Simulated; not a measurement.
Relaxation of GaCl3 (start shape: trigonal planar; pre-relaxed with PBE0/def2-TZVP). Method: frozen-core MP2/def2-TZVP, restricted as run.

Input:
```yaml
crystal:
  periodic: [false, false, false]
  atoms:
    - { symbol: Ga, position_ang: [-0.000096, 0.0, 0.0] }
    - { symbol: Cl, position_ang: [2.112675, 0.0, 0.0] }
    - { symbol: Cl, position_ang: [-1.05634, 1.829791, 0.0] }
    - { symbol: Cl, position_ang: [-1.05634, -1.829791, 0.0] }
basis:
  gaussian: { orbitals: def2-TZVP }
correlation:
  method: mp2
scf:
  omitted_lower_state_checks: [cluster_reference, increment]
magnetization:
  spin_polarized: false
relax:
  f_tol: 0.004
  max_steps: 150
  escape_saddle: false
```

Output:

```
[...]
these checks for a lower state are left out or cut short: cluster_reference, increment
integrals: 0.19 GiB planned
1069 factors; integrals over basis functions are off by at most 2.0e-4 eV
mean field: 0.80 GiB planned
mean field evaluation 1: about -89849.7079 eV, gradient 2.1e1 eV
mean field evaluation 2: about -89849.8345 eV, gradient 2.2e1 eV
mean field evaluation 4: about -89851.1900 eV, gradient 2.5e0 eV
mean field evaluation 8: about -89851.2135 eV, gradient 4.2e-2 eV
mean field -89851.21348233 eV, -3301.9711921356 hartree, gradient 1.4e-6 eV, S^2 0.000000; 0 other end points of the search recorded, 0 dependent functions left out
24 core orbitals not correlated
reference -89851.21348233 eV, -3301.9711921356 hartree; 17, 17 occupied and 118, 118 virtual orbitals, 1069 factors
densities: 0.62 GiB planned
second order -20.71291170 eV of doubles, -0.00000000 eV of singles
the calculation of the forces begins
mean field evaluation 16: about -89851.0035 eV, gradient 1.4e0 eV
relax step   1: F+E_penalty+E_count = -89871.92639403 eV  Δ(F+E_penalty+E_count) = +0.000e0 eV  max|allowed force component| = 5.509e-2 eV/Å  Δτ_max = 0.0000 Å  (56 SCF iters, accepted)
these checks for a lower state are left out or cut short: starts, cluster_reference, orbital_swaps, neighbouring_geometries, increment
integrals: 0.19 GiB planned
1069 factors; integrals over basis functions are off by at most 2.0e-4 eV
mean field: 0.80 GiB planned
mean field -89851.21183149 eV, -3301.9711314686 hartree, gradient 8.3e-6 eV, S^2 0.000000; 0 other end points of the search recorded, 0 dependent functions left out
24 core orbitals not correlated
reference -89851.21183149 eV, -3301.9711314686 hartree; 17, 17 occupied and 118, 118 virtual orbitals, 1069 factors
densities: 0.62 GiB planned
second order -20.71479550 eV of doubles, -0.00000000 eV of singles
the calculation of the forces begins
relax step   2: F+E_penalty+E_count = -89871.92662700 eV  Δ(F+E_penalty+E_count) = -2.330e-4 eV  max|allowed force component| = 3.905e-4 eV/Å  Δτ_max = 0.0028 Å  (55 SCF iters, accepted)
these checks for a lower state are left out or cut short: cluster_reference, increment
integrals: 0.19 GiB planned
1069 factors; integrals over basis functions are off by at most 2.0e-4 eV
mean field: 0.80 GiB planned
mean field evaluation 32: about -89851.2069 eV, gradient 1.3e0 eV
mean field -89851.21183149 eV, -3301.9711314686 hartree, gradient 8.3e-6 eV, S^2 0.000000; 1 other end points of the search recorded, 0 dependent functions left out
24 core orbitals not correlated
reference -89851.21183149 eV, -3301.9711314686 hartree; 17, 17 occupied and 118, 118 virtual orbitals, 1069 factors
densities: 0.62 GiB planned
second order -20.71479550 eV of doubles, -0.00000000 eV of singles
the calculation of the forces begins
Total energy: -89871.92662700 eV, -3302.7323861624 hartree
Atom 0 at    -0.000038    -0.000000    -0.000000 Å, force     0.000216     0.000000    -0.000000 eV/Å
Atom 1 at     2.109945     0.000000     0.000000 Å, force    -0.000391     0.000000    -0.000000 eV/Å
Atom 2 at    -1.055004     1.827301     0.000000 Å, force     0.000087    -0.000209     0.000000 eV/Å
Atom 3 at    -1.055004    -1.827301     0.000000 Å, force     0.000087     0.000209     0.000000 eV/Å
Dipole moment:    -0.000026     0.000000    -0.000000 e Å
Checks for a lower state left out: cluster_reference, increment
```

Vibrations at the relaxed geometry, end of the output:

```
24 core orbitals not correlated
reference -89851.21146338 eV, -3301.9711179405 hartree; 17, 17 occupied and 118, 118 virtual orbitals, 1069 factors
densities: 0.62 GiB planned
second order -20.71514435 eV of doubles, -0.00000000 eV of singles
the calculation of the forces begins
Total energy: -89871.92662979 eV, -3302.7323862648 hartree
Atom 0 at    -0.000038     0.000000     0.000000 Å, force     0.000227     0.000000     0.000000 eV/Å
Atom 1 at     2.109945     0.000000     0.000000 Å, force    -0.000401    -0.000000    -0.000000 eV/Å
Atom 2 at    -1.055004     1.827301     0.000000 Å, force     0.000087    -0.000207    -0.000000 eV/Å
Atom 3 at    -1.055004    -1.827301     0.000000 Å, force     0.000087     0.000207    -0.000000 eV/Å
Dipole moment:    -0.000026    -0.000000     0.000000 e Å
Vibrations: 126.53 126.53 143.21 389.60 481.57 481.58 cm⁻¹, zero-point energy 0.108425 eV
Checks for a lower state left out: cluster_reference, increment
```

Outcome: the intended bonds are there, in a shape that is trigonal planar; minimum. Bonds are judged by distance (1.2 times the sum of covalent radii, 1.32 for bridging hydrogen, 1.5 where pieces are held stiffly; atoms across a flat four-ring of two O, N, S or halogen bridges, and doubly bridged s-block atoms, are not joined).
